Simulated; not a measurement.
A nudged elastic band was laid between two geometries of CH$_{3}$OSSi (7 atoms, charge -1, multiplicity 1).

Theory: RKS PBE0-D4/def2-SVP.

```
movable images  : 9
climbing image  : yes
spring          : 5.0 eV/Å²
optimiser       : quadratic models (default)
start path      : IDPP
force threshold : 0.05 eV/Å
iteration limit : 51
end points      : relaxed
```

Image 0:

```xyz
7
Properties=species:S:1:pos:R:3
O -1.410 0.338 -0.562
C -0.218 -0.286 -0.709
Si 1.209 0.425 0.376
S -0.091 -1.423 -1.909
H -1.293 0.882 0.235
H 0.209 0.934 1.471
H 1.594 -0.869 1.098
```

Image 10:

```xyz
7
Properties=species:S:1:pos:R:3
O -1.223 0.714 -0.544
C -0.175 -0.130 -0.449
Si 1.255 0.452 0.665
S -0.186 -1.438 -1.497
H -1.761 0.329 -1.263
H 0.420 0.973 1.844
H 1.670 -0.899 1.243
```

Task: Which bonds break or form, and what moves?

Result: No bond is made or broken. The dihedral H5–O1–C2–Si3 goes from -13 to 170°.

Task: What energy profile does the band end with?

Result: It converged. The highest image is number 5 of 0 to 10, 12.5 kcal/mol above the first end and 14.6 kcal/mol above the last; the last end lies 2.1 kcal/mol below the first. A vibrational analysis at the climbing image gives one clearly imaginary mode, 625i cm⁻¹: a first-order saddle point. Limits of this set-up: an anion without diffuse functions, the dipole of an ion depends on the origin.

```
image  path coordinate (Å)  energy (kcal/mol)  dihedral H5–O1–C2–Si3 (°)
    0                 0.00                0.0                        -13
    1                 0.25                0.4                        -17
    2                 0.51                2.5                        -34
    3                 0.76                6.6                        -55
    4                 1.01               10.8                        -78
    5                 1.27               12.5                        -99
    6                 1.50               11.0                       -119
    7                 1.74                7.0                       -139
    8                 1.98                2.2                       -159
    9                 2.21               -1.2                       -177
   10                 2.45               -2.1                        170
```

Task: What is the geometry of the highest image?

Result: 
```xyz
7
Properties=species:S:1:pos:R:3
O -1.251 0.699 -0.728
C -0.213 -0.232 -0.598
Si 1.287 0.426 0.324
S -0.345 -1.644 -1.465
H -1.888 0.485 -0.040
H 0.583 1.098 1.511
H 1.826 -0.832 0.997
```

Task: What are the harmonic wavenumbers there?

Result: 625i, 221, 271, 357, 426, 569, 601, 690, 928, 1045, 1096, 1169, 2000, 2049, 3889 cm⁻¹.

The run took 3.3 min on 1 thread of Arm Neoverse V1, on a shared host, peak memory 0.16 GiB.
